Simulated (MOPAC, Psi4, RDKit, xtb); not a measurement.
Two geometries of SMILES C=C[SiH2]C(=O)O (C3H6O2Si), singlet, relaxed at B3LYP-D3(BJ)/def2-SVP with one dihedral held; other torsions can differ between them too.

Structure A

```
12

C     -2.4591     0.3672    -0.1459
C     -1.2074     0.2223    -0.6027
Si     0.1784    -0.4758     0.4421
C     -0.3448    -2.2657     0.9549
O     -1.4298    -2.5046     1.4310
O      0.5875    -3.2208     0.7619
H     -3.2620     0.7704    -0.7737
H     -2.7437     0.0669     0.8683
H     -0.9864     0.5261    -1.6340
H      0.3392     0.2579     1.7293
H      1.4681    -0.4848    -0.2990
H      0.2007    -4.0621     1.0749
```

Structure B

```
12

C     -2.2005     0.8838     0.1027
C     -1.0450     0.4528    -0.4200
Si    -0.1589    -1.1028     0.1047
C      0.7845    -1.7354    -1.4579
O      1.1257    -1.0055    -2.3587
O      1.0733    -3.0533    -1.4446
H     -2.6745     1.8153    -0.2270
H     -2.7342     0.3248     0.8802
H     -0.5588     1.0495    -1.2029
H     -1.0941    -2.1307     0.6386
H      0.9044    -0.8399     1.1191
H      1.5797    -3.2430    -2.2585
```

Q: Which is lower in energy at the level DF-MP2 (frozen core)/cc-pVTZ // B3LYP-D3(BJ)/def2-SVP (Psi4), and by how much?

A: B is lower, by 0.57 kcal/mol (dihedral C1–C2–Si3–C4: 60° in A, 150° in B).

E(B) − E(A) in kcal/mol at the other levels, on the same two geometries: MMFF94 // B3LYP-D3(BJ)/def2-SVP (RDKit) -1.22; PBE/def2-TZVP // B3LYP-D3(BJ)/def2-SVP (Psi4) -0.82; PBE-D3(BJ)/def2-TZVP // B3LYP-D3(BJ)/def2-SVP (Psi4) -0.66; HF/cc-pVTZ // B3LYP-D3(BJ)/def2-SVP (Psi4) -1.27; UFF // B3LYP-D3(BJ)/def2-SVP (RDKit) 1.56; PM6, restricted, heats of formation // B3LYP-D3(BJ)/def2-SVP (MOPAC) 0.33; AM1, restricted, heats of formation // B3LYP-D3(BJ)/def2-SVP (MOPAC) -0.40; GFN1-xTB // B3LYP-D3(BJ)/def2-SVP (xtb) -0.24.
